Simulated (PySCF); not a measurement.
A species of formula C5H13BO has this rotational fingerprint, computed with PBE0-D3(BJ)/def2-SVP geometry optimisation, gas phase in PySCF 2.14.0:

* Rotational constants: A = 2702, B = 1973, C = 1274 MHz
* Dipole components: |μa| = 0.90 D, |μb| = 1.01 D, |μc| = 0.51 D
* Inertial defect: -46.52 u·Å²
* κ: -0.02

Question: Which structure is it? (One computed conformer of each.)
A. `CCB(CC)OC` (BEt2(OMe))
B. BMe2(OiPr), `CB(C)OC(C)C`

Answer: A. It is CCB(CC)OC, an asymmetric top, point group C1. The candidates at the same level (rigid rotor, commonest isotopes):

```
     SMILES  A (MHz)  B (MHz)  C (MHz)  μa (D)  μb (D)  μc (D)  Δ (u·Å²)  point group           rotor
CB(C)OC(C)C     3982     1501     1362    0.93    1.00    0.45    -92.61           C1  asymmetric top
  CCB(CC)OC     2702     1973     1274    0.90    1.01    0.51    -46.52           C1  asymmetric top
```

`CB(C)OC(C)C` has A 47 % too high. No structure here is proved a minimum.

Of two timed runs behind this (PBE0-D3(BJ)/def2-SVP geometry optimisation; inputs of 20 atoms), the shorter needed 1.7 min of wall time and the longer 5 min, on one thread of Arm Neoverse V1. The hosts were shared, so the times are rough.
